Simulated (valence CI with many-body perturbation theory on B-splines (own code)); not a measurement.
E1 transitions of Mc⁸⁴⁺

Computed by configuration interaction combined with many-body perturbation theory (CI+MBPT): three valence electrons over a frozen Dirac-Fock core [Ar] 3d10, a basis of 11 s, 11 p, 10 d, 8 f, 5 g, 2 h functions for each j, with the one-electron correlation potential Σ1 (screened to all orders), the two-electron term Σ2, the three-electron term Σ3, Breit, model QED; selected single and double excitations, second order for the rest, scaled by the run's own slope (own B-spline code, finite nucleus).

The last digits are not significant, and no measured levels were compared; by estimate large intervals hold to a few tenths of a per cent, small ones and those within an open d or f shell to about a per cent. The list stops below the first excitations out of the core. The start configuration was taken from a lighter ion of the sequence.

Lines 1 to 50 of 600 in falling wavelength, among levels below 248.75 Ry, chosen from the strongest by gf and those to the six lowest levels. Wavelengths and rates use the calculated energies. Electric multipoles are in the length gauge, E1 and E2 with the static RPA response of the core. Weak lines are less certain than strong ones. Lines between different terms over intervals too small for the method are left out, as are lines whose strength nearly cancels. The highest levels of a list are the least certain.

Levels are named by their leading jj configuration (3d3/2^4 stands for four electrons in 3d with j = 3/2), which in mixed levels can hold well under half, so a name can repeat and another be missing. Letters in brackets count levels of one name in rising energy.

| λ vac (nm) | Upper | Lower | A (s⁻¹) | S (a.u.) with core polarisation | S without |
| --- | --- | --- | --- | --- | --- |
| 7.144 | (4s 4p1/2 4d3/2) J=3/2 [a] | (4s^2 4d3/2) J=3/2 | 5.75e+09 | 4.13e-03 | 4.35e-03 |
| 7.055 | (4p1/2 4p3/2 4d3/2) J=3/2 [a] | (4s 4p3/2 4d3/2) J=1/2 [b] | 6.62e+09 | 4.59e-03 | 4.83e-03 |
| 6.863 | (4p1/2 4p3/2 4d3/2) J=5/2 [a] | (4s 4p3/2 4d3/2) J=3/2 [b] | 1.22e+10 | 1.17e-02 | 1.23e-02 |
| 6.823 | (4p1/2 4d3/2^2) J=5/2 | (4s 4d3/2^2) J=5/2 | 2.32e+10 | 2.18e-02 | 2.29e-02 |
| 6.668 | (4p1/2 4p3/2 4d3/2) J=1/2 [a] | (4s 4p3/2 4d3/2) J=3/2 [b] | 8.60e+09 | 2.52e-03 | 2.64e-03 |
| 6.629 | (4p1/2 4p3/2 4d3/2) J=7/2 | (4s 4p3/2 4d3/2) J=5/2 [b] | 2.45e+10 | 2.81e-02 | 2.96e-02 |
| 6.577 | (4s 4p1/2 4f5/2) J=5/2 [a] | (4s^2 4f5/2) J=5/2 | 5.85e+09 | 4.93e-03 | 5.18e-03 |
| 6.527 | (4s 4p1/2 4p3/2) J=3/2 [a] | (4s^2 4p3/2) J=3/2 | 8.04e+09 | 4.41e-03 | 4.63e-03 |
| 6.511 | (4s 4p1/2 4d3/2) J=5/2 | (4s^2 4d3/2) J=3/2 | 4.30e+10 | 3.52e-02 | 3.69e-02 |
| 6.497 | (4p1/2 4p3/2 4d5/2) J=5/2 [a] | (4s 4p3/2 4d5/2) J=3/2 [b] | 4.28e+09 | 3.47e-03 | 3.65e-03 |
| 6.471 | (4s 4p1/2 4d5/2) J=5/2 [a] | (4s^2 4d5/2) J=5/2 | 5.91e+09 | 4.74e-03 | 4.98e-03 |
| 6.456 | (4p1/2 4p3/2 4d5/2) J=7/2 [a] | (4s 4p3/2 4d5/2) J=7/2 [b] | 1.04e+10 | 1.10e-02 | 1.16e-02 |
| 6.446 | (4s 4p1/2 4f7/2) J=7/2 [a] | (4s^2 4f7/2) J=7/2 | 3.50e+09 | 3.70e-03 | 3.88e-03 |
| 6.372 | (4p1/2 4d3/2^2) J=5/2 | (4s 4d3/2^2) J=3/2 | 3.95e+10 | 3.03e-02 | 3.18e-02 |
| 6.278 | (4p1/2 4p3/2 4d5/2) J=9/2 | (4s 4p3/2 4d5/2) J=7/2 [b] | 2.17e+10 | 2.65e-02 | 2.79e-02 |
| 6.190 | (4p1/2 4p3/2^2) J=3/2 | (4s 4p3/2^2) J=3/2 | 1.33e+10 | 6.24e-03 | 6.56e-03 |
| 6.160 | (4p1/2 4p3/2 4d5/2) J=5/2 [b] | (4s 4p3/2 4d5/2) J=5/2 [b] | 1.68e+10 | 1.17e-02 | 1.23e-02 |
| 6.123 | (4p1/2 4p3/2 4d5/2) J=7/2 [b] | (4s 4p3/2 4d5/2) J=5/2 [b] | 4.27e+10 | 3.87e-02 | 4.06e-02 |
| 6.122 | (4p1/2^2 4d3/2) J=3/2 | (4s 4p1/2 4d3/2) J=3/2 [b] | 3.99e+10 | 1.81e-02 | 1.90e-02 |
| 6.116 | (4p1/2 4p3/2 4d3/2) J=5/2 [a] | (4s 4p3/2 4d3/2) J=7/2 | 4.31e+09 | 2.92e-03 | 3.07e-03 |
| 6.112 | (4p1/2 4p3/2^2) J=5/2 | (4s 4p3/2^2) J=3/2 | 3.77e+10 | 2.55e-02 | 2.68e-02 |
| 6.100 | (4p1/2 4d3/2^2) J=1/2 | (4s 4d3/2^2) J=1/2 | 8.55e+10 | 1.92e-02 | 2.01e-02 |
| 6.096 | (4s 4p1/2 4f5/2) J=7/2 | (4s^2 4f5/2) J=5/2 | 6.35e+10 | 5.68e-02 | 5.95e-02 |
| 6.028 | (4s 4p1/2 4d5/2) J=7/2 | (4s^2 4d5/2) J=5/2 | 5.82e+10 | 5.03e-02 | 5.28e-02 |
| 6.025 | (4p1/2 4p3/2 4d5/2) J=7/2 [a] | (4s 4p3/2 4d5/2) J=7/2 [a] | 8.64e+09 | 7.46e-03 | 7.84e-03 |
| 5.994 | (4s 4p1/2 4p3/2) J=5/2 | (4s^2 4p3/2) J=3/2 | 5.32e+10 | 3.39e-02 | 3.56e-02 |
| 5.982 | (4s 4p1/2 4f7/2) J=9/2 | (4s^2 4f7/2) J=7/2 | 7.90e+10 | 8.35e-02 | 8.74e-02 |
| 5.972 | (4p1/2 4p3/2 4d3/2) J=3/2 [b] | (4s 4p3/2 4d3/2) J=1/2 [b] | 8.44e+09 | 3.55e-03 | 3.73e-03 |
| 5.968 | (4p1/2^2 4d3/2) J=3/2 | (4s 4p1/2 4d3/2) J=1/2 | 3.72e+10 | 1.56e-02 | 1.64e-02 |
| 5.902 | (4p1/2 4p3/2 4d3/2) J=5/2 [a] | (4s 4p3/2 4d3/2) J=5/2 [a] | 3.80e+10 | 2.32e-02 | 2.43e-02 |
| 5.880 | (4p1/2 4p3/2 4d3/2) J=1/2 [b] | (4s 4p3/2 4d3/2) J=1/2 [b] | 3.10e+10 | 6.22e-03 | 6.53e-03 |
| 5.870 | (4p1/2 4p3/2 4d3/2) J=3/2 [b] | (4s 4p3/2 4d3/2) J=5/2 [b] | 9.76e+09 | 3.90e-03 | 4.09e-03 |
| 5.869 | (4p1/2 4p3/2 4d5/2) J=9/2 | (4s 4p3/2 4d5/2) J=7/2 [a] | 2.54e+10 | 2.54e-02 | 2.66e-02 |
| 5.861 | (4p1/2 4p3/2 4d3/2) J=5/2 [a] | (4s 4p3/2 4d3/2) J=3/2 [a] | 2.61e+10 | 1.56e-02 | 1.63e-02 |
| 5.853 | (4s 4p1/2 4f7/2) J=7/2 [b] | (4s^2 4f7/2) J=7/2 | 6.02e+10 | 4.77e-02 | 5.00e-02 |
| 5.839 | (4s 4p1/2 4f5/2) J=5/2 [b] | (4s^2 4f5/2) J=5/2 | 5.90e+10 | 3.48e-02 | 3.65e-02 |
| 5.831 | (4p1/2 4p3/2 4d3/2) J=5/2 [b] | (4s 4p3/2 4d3/2) J=5/2 [b] | 2.73e+10 | 1.60e-02 | 1.68e-02 |
| 5.823 | (4s 4p1/2 4f5/2) J=3/2 | (4s^2 4f5/2) J=5/2 | 7.46e+10 | 2.91e-02 | 3.05e-02 |
| 5.789 | (4p1/2^2 4p3/2) J=3/2 | (4s 4p1/2 4p3/2) J=1/2 | 3.22e+10 | 1.23e-02 | 1.30e-02 |
| 5.779 | (4s 4p1/2 4d3/2) J=1/2 | (4s^2 4d3/2) J=3/2 | 7.49e+10 | 1.43e-02 | 1.50e-02 |
| 5.778 | (4p1/2 4p3/2 4d3/2) J=3/2 [a] | (4s 4p3/2 4d3/2) J=5/2 [a] | 2.22e+10 | 8.47e-03 | 8.90e-03 |
| 5.773 | (4s 4p1/2 4f7/2) J=5/2 | (4s^2 4f7/2) J=7/2 | 7.51e+10 | 4.28e-02 | 4.49e-02 |
| 5.770 | (4p1/2 4p3/2 4d5/2) J=3/2 [a] | (4s 4p3/2 4d5/2) J=3/2 [a] | 1.69e+10 | 6.40e-03 | 6.73e-03 |
| 5.769 | (4p1/2 4p3/2 4d5/2) J=3/2 [b] | (4s 4p3/2 4d5/2) J=3/2 [b] | 4.78e+10 | 1.81e-02 | 1.90e-02 |
| 5.768 | (4p1/2 4p3/2 4d3/2) J=7/2 | (4s 4p3/2 4d3/2) J=7/2 | 4.79e+10 | 3.63e-02 | 3.81e-02 |
| 5.765 | (4p1/2 4p3/2 4d5/2) J=1/2 | (4s 4p3/2 4d5/2) J=3/2 [b] | 7.76e+10 | 1.47e-02 | 1.54e-02 |
| 5.756 | (4p1/2 4p3/2 4d3/2) J=3/2 [a] | (4s 4p3/2 4d3/2) J=1/2 [a] | 1.42e+10 | 5.34e-03 | 5.60e-03 |
| 5.739 | (4s 4p1/2 4d5/2) J=5/2 [b] | (4s^2 4d5/2) J=5/2 | 6.01e+10 | 3.36e-02 | 3.53e-02 |
| 5.738 | (4p1/2 4p3/2 4d3/2) J=3/2 [a] | (4s 4p3/2 4d3/2) J=3/2 [a] | 4.32e+10 | 1.61e-02 | 1.69e-02 |
| 5.735 | (4p1/2 4p3/2 4d3/2) J=1/2 [a] | (4s 4p3/2 4d3/2) J=1/2 [a] | 6.19e+10 | 1.15e-02 | 1.21e-02 |

The calculation behind this needed 81 s of wall time on one thread of Arm Neoverse V1. The host was shared with other jobs, which can slow a run.
